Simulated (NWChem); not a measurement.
```csv
,SMILES,formula,geometry optimised at
A,F[Si@@H]1COC=N1,C2H4FNOSi,PBE0/def2-SVP
B,O(B(F)O)C=C,C2H4BFO2,PBE-D3(BJ)/def2-SVP
C,CC#C[SiH2]Cl,C3H5ClSi,PBE-D3(BJ)/def2-SVP
D,C(/C)=C/C,C4H8,B3LYP/6-31G* (spherical d)
```

Rank by dipole moment, lowest first, as NWChem gives it at HCTH/407/def2-SVP. Flexible species stand in one conformer each, which need not be the lowest.

D (0.25 D), B (1.05 D), A (2.28 D), C (2.78 D)
